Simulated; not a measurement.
Polarisabilities and homonuclear dispersion coefficients (atomic units). Code: a radial shooting solver on a logarithmic mesh with Libxc functionals. Model: non-relativistic Kohn-Sham, LDA (Slater exchange, Perdew-Wang correlation), spin-polarised, spherical densities, point nucleus; open shells are filled with parallel spins first. Response by self-consistent Sternheimer equations with the Hartree and adiabatic LDA kernel. "Uncoupled" leaves out the induced potential. Quadrupole and octupole values are given only where no p, d or f shell is open.

species  configuration  alpha1 (bohr^3)  alpha1, uncoupled       C6  recommended alpha1
N         [He] 2s2 2p3            8.192              10.18    28.01         7.4 +/- 0.2
O+        [He] 2s2 2p3            2.647              3.408    5.223                   -
F2+       [He] 2s2 2p3            1.231              1.590    1.573                   -
Ne3+      [He] 2s2 2p3           0.6787             0.8720   0.6036                   -
Mg5+      [He] 2s2 2p3           0.2725             0.3444   0.1347                   -
Al6+      [He] 2s2 2p3           0.1885             0.2364  0.07287                   -
Si7+      [He] 2s2 2p3           0.1358             0.1690  0.04201                   -
P8+       [He] 2s2 2p3           0.1011             0.1249  0.02549                   -

Recommended values: Schwerdtfeger and Nagle, table of static dipole polarisabilities (2023 update), measured or computed.

Cost: 8 timed runs behind this took 0.53 to 0.56 s of wall time each (median 0.55 s), on one thread (processor not recorded).
